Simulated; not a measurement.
Pt(nbd)Cl2 (C7H8Cl2Pt), relaxed as a triplet with UKS PBE-D4/def2-SVP, starting from the PBE-D4/def2-SVP geometry of the neutral singlet. Force threshold 0.03 eV/Å.

In the def2 sets Pt takes a core potential; there is no spin–orbit coupling. At PBE-D4/def2-SVP a singlet of charge 0 lies 2.15 eV below the triplet, each at its own geometry.

Start:

```xyz
18

Pt   -1.497    0.829    0.445
C    -0.789   -0.720   -0.883
C    -0.216    0.519   -1.267
C     1.129    0.622   -0.506
C     1.563   -0.865   -0.464
C     0.212   -1.364    0.108
C     0.033   -0.418    1.321
C     0.606    0.822    0.937
H    -1.613   -1.247   -1.385
H    -0.510    1.141   -2.124
H     1.845    1.375   -0.877
H     1.788   -1.280   -1.469
H     2.417   -1.048    0.220
H     0.083   -2.442    0.304
H    -0.223   -0.735    2.342
H     0.880    1.652    1.603
Cl   -2.273    1.794    2.405
Cl   -3.435    1.366   -0.710
```

| step | energy (eV) | largest force component (eV/Å) | SCF passes |
| --- | --- | --- | --- |
| 1 | -35649.9173 | 2.237 | 28 |
| 2 | -35650.5014 | 1.302 | 32 |
| 3 | -35650.6396 | 0.756 | 28 |
| 4 | -35650.6947 | 0.535 | 28 |
| 5 | -35650.7090 | 0.084 | 27 |
| 6 | -35650.7112 | 0.017 | 23 |
| 7 | -35650.7118 | 0.035 | 24 |
| 8 | -35650.7124 | 0.030 | 24 |
| 9 | -35650.7219 | 0.449 | 31 |
| 10 | -35650.7286 | 0.651 | 29 |
| 11 | -35650.7550 | 0.289 | 28 |
| 12 | -35650.7793 | 0.165 | 27 |
| 13 | -35650.7816 | 0.091 | 29 |
| 14 (rejected) | -35650.7604 | 1.019 | 28 |
| 15 | -35650.7855 | 0.038 | 28 |
| 16 | -35650.7879 | 0.047 | 30 |
| 17 | -35650.7886 | 0.033 | 28 |
| 18 (rejected) | -35650.7885 | 0.072 | 26 |
| 19 | -35650.7888 | 0.007 | 25 |

Force components are those of the run's own axes.

End:

```xyz
18

Pt   -1.677    1.004    0.742
C    -0.670   -0.812   -1.102
C    -0.120    0.380   -1.471
C     1.094    0.614   -0.567
C     1.585   -0.855   -0.398
C     0.181   -1.364    0.045
C    -0.070   -0.400    1.234
C     0.504    0.844    0.849
H    -1.588   -1.273   -1.492
H    -0.498    1.087   -2.222
H     1.819    1.375   -0.904
H     1.939   -1.311   -1.345
H     2.359   -0.969    0.389
H     0.059   -2.437    0.276
H    -0.225   -0.751    2.265
H     0.873    1.626    1.529
Cl   -2.143    1.885    2.892
Cl   -3.424    1.357   -0.721
```

Bonds lost: Pt1–C2, Pt1–C3 (atoms count from 1).

The force fell under the threshold at step 6, but the optimiser went on and released 0.078 eV more. No frequencies were taken in this run, so the end may be a saddle point.

Hardware: 4 threads of Intel Xeon 6975P-C on a shared host. Wall time 70 s.
